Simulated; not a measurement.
The numbers below are computed, except where a source is named.
Dispersion coefficients C6 (hartree bohr^6) between ground-configuration atoms and ions, from the Casimir-Polder integral (3/pi) of alpha_A(iw) alpha_B(iw). Code: a radial shooting solver on a logarithmic mesh with Libxc functionals. Model: non-relativistic Kohn-Sham, LDA (Slater exchange, Perdew-Wang correlation), spin-unpolarised, spherical densities, point nucleus. Response by self-consistent Sternheimer equations with the Hartree and adiabatic LDA kernel. For heavy and open-shell atoms this level of theory can miss by tens of per cent.

C6       Ni    Cu+   Zn2+    Ga3+    Ge4+    As5+    Se6+    Br7+    Kr8+
Ni    364.1
Cu+   89.43  26.76
Zn2+  40.92  13.91  7.784
Ga3+  22.74  8.383  4.925   3.226
Ge4+  14.24  5.541  3.366   2.262   1.618
As5+  9.640  3.898  2.426   1.663   1.208  0.9136
Se6+  6.894  2.868  1.818   1.265  0.9308  0.7114  0.5590
Br7+  5.132  2.182  1.403  0.9881  0.7347  0.5666  0.4487  0.3625
Kr8+  3.939  1.704  1.108  0.7882  0.5912  0.4594  0.3662  0.2976  0.2457

Static polarisabilities (bohr^3): Ni ([Ar] 3d8 4s2) 45.95, Cu+ ([Ar] 3d10) 7.894, Zn2+ ([Ar] 3d10) 2.897, Ga3+ ([Ar] 3d10) 1.444, Ge4+ ([Ar] 3d10) 0.8475, As5+ ([Ar] 3d10) 0.5498, Se6+ ([Ar] 3d10) 0.3815, Br7+ ([Ar] 3d10) 0.2777, Kr8+ ([Ar] 3d10) 0.2094. The combination rule 2 Ca Cb / ((alpha_b/alpha_a) Ca + (alpha_a/alpha_b) Cb) gives 1.319 for Cu+-Kr8+, against 1.704 from the integral.

Cost: 9 timed runs behind this needed 0.6 to 0.77 s of wall time each (median 0.66 s), on one thread (processor not recorded).
